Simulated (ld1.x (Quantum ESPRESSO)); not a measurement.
uranium ultrasoft: all-electron and pseudo phase curves

```json
{"Element": "U (Z = 92)", "Generator": "ld1.x (Quantum ESPRESSO) 7.5", "Type": "ultrasoft", "Functional": "Wu–Cohen", "Relativity": "scalar-relativistic", "Frozen core": "[Xe] 4f14 5d10", "Valence charge": "14", "Reference configuration": "5f3 6s2 6p6 6d1 7s1.75 7p0.25", "Partial waves": "6s (bound): rcut 2.30, rcutus 2.55 bohr; 7s (bound): rcut 2.30, rcutus 2.55 bohr; 6p (bound): rcut 2.65, rcutus 3.55 bohr; 7p (bound): rcut 2.65, rcutus 3.55 bohr; 6d (bound): rcut 1.95, rcutus 2.60 bohr; 6d channel at 0.25 Ry: rcut 1.95, rcutus 2.60 bohr; 5f (bound): rcut 1.10, rcutus 1.25 bohr; 5f channel at 0.5 Ry: rcut 1.10, rcutus 1.25 bohr", "Local potential": "all-electron potential smoothed inside 1.95 bohr (lloc = -1)", "Core correction": "Bessel-smoothed model core inside 0.80 bohr", "Augmentation charge": "PSQ, inside the norm-conserving radii"}
```

The phase is arctan(r·u′/u) with u = r·R(r), unwrapped; energies in Ry, scanned from -6 to 5 Ry. A pole is an energy at which the radial function vanishes at the test radius. The pseudo phase is shifted by a multiple of π to meet the all-electron one at the reference energy, and phase errors are pseudo minus all-electron; the curves can meet again beyond the range given. Levels narrower than the energy grid can be missing from the lists of poles. n/a: not evaluated, since a narrow level or a reset projector energy made the automatic matching unsafe.

For each channel, where are the poles, and over which energies does the pseudopotential scatter like the atom?

```
channel  radius (bohr)  reference energy (Ry)  poles, all-electron       poles, pseudo  unbroken range about the reference energy with phases within 0.05 rad  phase error 1 Ry above the reference energy (rad)
      s           3.85                  -0.33                 0.67                0.67                                                                    n/a                                                n/a
      p           3.85                  -0.09          -1.70, 1.75  -1.69, -1.04, 1.02                                                            -0.6 to 0.1                                             -0.163
      d           3.85                  -0.19           0.18, 3.49          0.18, 3.43                                                              below 4.6                                             -0.000
      f           3.85                  -0.27          -0.24, 2.23         -0.24, 2.23                                                        the whole range                                             +0.000
```

The ghost test of this file was not conclusive. Its overlap operator is not positive definite in a basis up to 400 Ry (lowest eigenvalue p -0.47), so the file is unfit for use: the generalised eigenproblem breaks down once the basis is large enough, and its test numbers describe a broken file.

Phases in the p channel:

| E (Ry) | all-electron | pseudo |
| --- | --- | --- |
| -6.00 | 1.460 | 4.603 |
| -5.74 | 1.457 | 4.601 |
| -5.48 | 1.454 | 4.598 |
| -5.22 | 1.451 | 4.595 |
| -4.96 | 1.448 | 4.592 |
| -4.70 | 1.444 | 4.588 |
| -4.44 | 1.440 | 4.584 |
| -4.18 | 1.435 | 4.580 |
| -3.92 | 1.430 | 4.575 |
| -3.66 | 1.424 | 4.570 |
| -3.40 | 1.417 | 4.564 |
| -3.14 | 1.409 | 4.558 |
| -2.88 | 1.399 | 4.550 |
| -2.62 | 1.387 | 4.540 |
| -2.36 | 1.369 | 4.526 |
| -2.10 | 1.337 | 4.502 |
| -1.84 | 1.164 | 4.359 |
| -1.58 | -1.711 | 1.460 |
| -1.32 | -1.780 | 1.433 |
| -1.06 | -1.824 | -1.170 |
| -0.80 | -1.876 | -1.970 |
| -0.54 | -1.952 | -1.988 |
| -0.28 | -2.089 | -2.099 |
| -0.02 | -2.406 | -2.410 |
| 0.24 | -3.262 | -3.455 |
| 0.50 | -4.105 | -4.328 |
| 0.76 | -4.416 | -4.591 |
| 1.02 | -4.552 | -4.711 |
| 1.28 | -4.629 | -4.791 |
| 1.54 | -4.680 | -4.860 |
| 1.80 | -4.720 | -4.936 |
| 2.06 | -4.754 | -5.037 |
| 2.32 | -4.788 | -5.207 |
| 2.58 | -4.824 | -5.561 |
| 2.84 | -4.867 | -6.327 |
| 3.10 | -4.928 | -7.052 |
| 3.36 | -5.030 | -7.375 |
| 3.62 | -5.254 | -7.527 |
| 3.88 | -5.962 | -7.613 |
| 4.14 | -7.085 | -7.668 |
| 4.40 | -7.475 | -7.707 |
| 4.66 | -7.619 | -7.736 |
| 4.92 | -7.693 | -7.758 |

Time and hardware: the calculation behind this took 11 s (wall time) on one thread (processor not recorded).
